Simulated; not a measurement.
The numbers below are computed, except where a source is named.
The mean radii <r> (bohr) of the occupied orbitals of an atom or ion are listed with their occupations. Level of theory: Dirac Kohn-Sham, LB94 model potential, spin-unpolarised, spherical densities, finite nucleus; Fermi nuclear charge, rms radius of each element as measured or else 0.836 A^(1/3) + 0.57 fm (a radial shooting solver on a logarithmic mesh with Libxc functionals).

orbital  occ.      <r>
1s1/2       2  0.01180
2s1/2       2  0.04855
2p1/2       2  0.03865
2p3/2       4  0.05019
3s1/2       2   0.1269
3p1/2       2   0.1183
3p3/2       4   0.1387
3d3/2       4   0.1188
3d5/2       6   0.1247
4s1/2       2   0.2707
4p1/2       2   0.2667
4p3/2       4   0.3035
4d3/2       4   0.2946
4d5/2       6   0.3047
4f5/2       6   0.2817
4f7/2       7   0.2863

Name the element and its charge. Open shells, if any, fill j = l - 1/2 first.

Answer. Z = 101, mendelevium, charge +42: Md42+ in [Kr] 4d10 4f13. The 1s radius gives Z: for a bare nucleus <r> = (2 gamma + 1)/(2Z) with gamma = sqrt(1 - (Z/c)^2), 0.01164 bohr for Z = 101, and screening makes it slightly larger (0.01180 here). The occupations add up to 59, and the charge is Z minus that.

Run time: the run behind this needed 0.13 s (wall time) on one thread (processor not recorded).
